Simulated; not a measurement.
`CC[O][GeH]([F])[F]` + CH₃OH → `C[O][GeH]([F])[F]` + `CCO`  (ligand exchange at a Ge–O bond)

Computed with an electronic-structure code on PBE0-D4/def2-TZVP structures; ΔE is electronic, products minus reactants. CCSD(T)/CBS adds triple-zeta CCSD(T) − MP2 to the extrapolated MP2 energy (def2 sets, frozen cores). This one scheme is used for every species. For Ge outer-core shells are correlated without core-valence functions, which leaves a few kJ/mol of doubt a bond. Scalar relativity is left out up to krypton. One conformer a species, not always the lowest.

`CC[O][GeH]([F])[F]`:

Cartesian coordinates in Å:
```
C -1.165 0.300 1.560
C -0.543 0.458 0.196
O 0.425 -0.575 0.023
Ge 1.341 -0.693 -1.451
F 2.111 0.820 -1.746
F 2.593 -1.811 -1.112
H -1.912 1.080 1.725
H -0.403 0.378 2.337
H -1.652 -0.673 1.651
H -0.063 1.438 0.104
H -1.315 0.389 -0.582
H 0.582 -1.111 -2.705
```

CH₃OH:

Z-matrix (Å, degrees):
```
C
O 1 1.409
H 1 1.097 2 112.4
H 1 1.090 2 107.0 3 -118.5
H 1 1.097 2 112.4 3 123.0
H 2 0.959 1 108.5 3 -61.6
```

`C[O][GeH]([F])[F]`:

```xyz
9

C    -0.403    1.271    0.429
O    -0.574   -0.119    0.672
Ge    0.273   -1.302   -0.276
F     1.966   -1.003   -0.178
F    -0.082   -1.052   -1.943
H    -1.031    1.802    1.145
H    -0.716    1.541   -0.584
H     0.636    1.577    0.576
H    -0.067   -2.715    0.158
```

`CCO`:

```xyz
9

C    -0.674   -0.550    0.276
C     0.667    0.051   -0.081
O     0.561    1.139   -0.977
H    -0.549   -1.418    0.929
H    -1.205   -0.867   -0.624
H    -1.302    0.173    0.806
H     1.289   -0.687   -0.592
H     1.204    0.348    0.831
H     0.009    1.811   -0.568
```

```tsv
level	ΔE (eV)
CCSD/def2-TZVPP	-0.05
MP2/def2-QZVPP	-0.05
```

Question: What does CCSD(T)/CBS give? (Estimate.)

Answer: the program gave: -0.05 eV. The listed levels differ from it by 0.00, 0.00 eV.

Largest T1 diagnostic among the species: 0.012.

Leaving LDA and LC-ωPBE aside and taking each functional with its dispersion term where it has one, the values, not all of them listed here, spread over 0.01 eV, from ωB97M-V to BHLYP-D4.

CCSD(T)/CBS has its own doubt, a few kJ/mol and more with outer-core shells, so smaller differences from it don't rank the levels.

Wall times of runs on species here (6 to 12 atoms): PBE0-D4/def2-TZVPP single point (4 runs), 1.2 to 17 s each on 2 to 4 threads, plus one NVIDIA H100 GPU for one of the runs; wB97M-V/def2-TZVPP single point (4 runs), 5 to 22 s each on 2 to 4 threads, plus one NVIDIA H100 GPU for one of the runs; PBE0-D4/def2-TZVP relaxation (4 runs), 6 to 52 s each on 2 to 4 threads, plus one NVIDIA H100 GPU for one of the runs; PBE0-D4/def2-TZVP vibrational analysis (4 runs), 29 s to 3.4 min each on 2 to 4 threads, plus one NVIDIA H100 GPU for one of the runs. The processor was Arm Neoverse N1 (where recorded). Some hosts and some GPUs were shared, so the times are rough. The program was a development build.
